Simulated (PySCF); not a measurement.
**Continuum solvent and chemical shifts**

Mapped SMILES: `[CH2:1]=[CH:2][CH2:3][NH:4][C:5](=[O:6])/[CH:7]=[CH:8]/[O:9][CH3:10]`. Each H is labelled by its parent atom. Ha(C1) is cis to C3; Hb(C1) is trans to C3.

GIAO PBE0/pcSseg-1 in PySCF 2.14 on one PBE0-D3(BJ)/def2-SVP conformer, non-relativistic, equivalent nuclei averaged. Solvents enter as an IEF-PCM continuum (chloroform with ε = 4.7, acetone with ε = 20.5) around the gas-phase geometry. Shifts are referred to TMS computed in the same medium.

In chloroform, δ in ppm: C8 170.7, C5 167.2, C2 147.9, C1 125.2, C7 99.2, C10 56.3, C3 43.4, H(C8) 7.78, H(C2) 5.99, Ha(C1) 5.55, Hb(C1) 5.44, H(C7) 4.87, H(N4) 4.62, H(C3) 4.04. Dipole moment 5.61 D.

(1) How does each δ change in the more polar medium?

(2) Which of the listed nuclei move most (in ppm), and what does the model miss? (N and O are left out, as their reference compounds move with the solvent too.)

## Answers

(1) 
```csv
atoms,environment,"Δδ, acetone"
C8,alkene carbon bearing oxygen,-0.1
C5,amide carbonyl carbon,+1.0
C2,alkene CH,+0.1
C1,terminal =CH2 carbon,+0.7
C7,β carbon of an enol-ether or enamine type C=C,+0.9
C10,methyl carbon bonded to O,+0.5
C3,allylic sp3 CH2 bonded to N,+0.1
H(C8),hydrogen on an alkene carbon bearing oxygen,-0.05
H(C2),hydrogen on an alkene CH,+0.01
Ha(C1),hydrogen on a terminal =CH2 carbon,+0.06
Hb(C1),hydrogen on a terminal =CH2 carbon,+0.05
H(C7),hydrogen on a β carbon of an enol-ether or enamine type C=C,+0.18
H(N4),hydrogen on an amide-type nitrogen,+0.27
H(C3),hydrogen on an allylic sp3 CH2 bonded to N,-0.02
```

Changes are relative to chloroform. The dipole moment becomes 6.04 D in acetone.

(2) C5 (amide carbonyl carbon, +1.0 ppm) and C7 (β carbon of an enol-ether or enamine type C=C, +0.9 ppm) in acetone. A continuum only polarises the solute; specific hydrogen bonds, the anisotropy of aromatic solvents and changes of geometry or conformer are outside it.

Run times: of two timed runs behind this (PBE0/pcSseg-1 NMR shielding; inputs of 21 atoms), the shorter took 44 s of wall time and the longer 48 s, on one thread of Intel Xeon Platinum 8488C. The hosts were shared with other jobs, which can slow a run.
